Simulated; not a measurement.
Reactions of CH3Cl3HfSe (`C[Se][Hf]([Cl])([Cl])[Cl]`).

Program: an electronic-structure code. Geometries: PBE0-D4/def2-TZVP. ΔE: electronic, gas phase. CCSD(T)/CBS adds triple-zeta CCSD(T) − MP2 to the extrapolated MP2 energy (def2 sets, frozen cores). This one scheme is used for every species. Functionals use def2-TZVPP. B3LYP here is the variant with VWN-RPA as its local correlation; programs differ in this. Triplets are unrestricted, without spin–orbit coupling. Elements past krypton have def2 core potentials. For Hf, Se, Te outer-core shells are correlated without core-valence functions, which leaves a few kJ/mol of doubt a bond. Scalar relativity is left out up to krypton. Each species was taken in one conformer, which may not be the lowest. Close contacts that the SMILES don't draw, and that count in the energies: H···Hf 2.67 Å in `CC[Se][Hf]([Cl])([Cl])[Cl]`.

```csv
reaction,B3LYP-D4 (kcal/mol),CCSD(T)/CBS(def2) (kcal/mol)
`C[Se][Hf]([Cl])([Cl])[Cl]` + `CC[SeH]` → `CC[Se][Hf]([Cl])([Cl])[Cl]` + `C[SeH]`,-0.9,-1.0
`C[Se][Hf]([Cl])([Cl])[Cl]` + `CC(O)(F)F` → `COC(C)(F)F` + `[Cl][Hf]([Cl])([Cl])[SeH]`,11.6,12.9
`C[Se][Hf]([Cl])([Cl])[Cl]` + NH₃ → `[NH2][Hf]([Cl])([Cl])[Cl]` + `C[SeH]`,4.9,7.2
`C[Se][Hf]([Cl])([Cl])[Cl]` + `O[SiH3]` → `[SiH3][O][Hf]([Cl])([Cl])[Cl]` + `C[SeH]`,-18.2,-15.8
`C[Se][Hf]([Cl])([Cl])[Cl]` + `[SiH3]BCl` → `C[Se]B[SiH3]` + `[Cl][Hf]([Cl])([Cl])[Cl]`,-18.5,-18.1
`C[Se][Hf]([Cl])([Cl])[Cl]` + CH₃OH → `C[O][Hf]([Cl])([Cl])[Cl]` + `C[SeH]`,-15.9,-13.2
`C[Se][Hf]([Cl])([Cl])[Cl]` + `C=CC[TeH]` → `C=CC[Te][Hf]([Cl])([Cl])[Cl]` + `C[SeH]`,-4.0,-6.4
`C[Se][Hf]([Cl])([Cl])[Cl]` + `OC(F)Cl` → `C[Se]C(O)F` + `[Cl][Hf]([Cl])([Cl])[Cl]`,-14.9,-14.1
`C[Se][Hf]([Cl])([Cl])[Cl]` → `[CH2]` (triplet) + `[Cl][Hf]([Cl])([Cl])[SeH]`,100.8,102.9
`C[Se][Hf]([Cl])([Cl])[Cl]` + H₂O → `[OH][Hf]([Cl])([Cl])[Cl]` + `C[SeH]`,-11.7,-8.6
```

Largest T1 diagnostic: 0.014, for `C=CC[Te][Hf]([Cl])([Cl])[Cl]`.

Wall-clock times of runs on species here (3 to 13 atoms): PBE0-D4/def2-TZVPP single point (23 runs), 0.2 to 67 s each on 2 to 4 threads, plus one NVIDIA H100 GPU for 3 of the runs; PBE0-D4/def2-TZVP vibrational analysis (19 runs), 0.8 s to 4.4 min each on 2 to 4 threads, plus one NVIDIA H100 GPU for 3 of the runs. They ran on various AMD EPYC and Arm Neoverse processors (where recorded). Some hosts and some GPUs were shared with other jobs. The program was a development build.
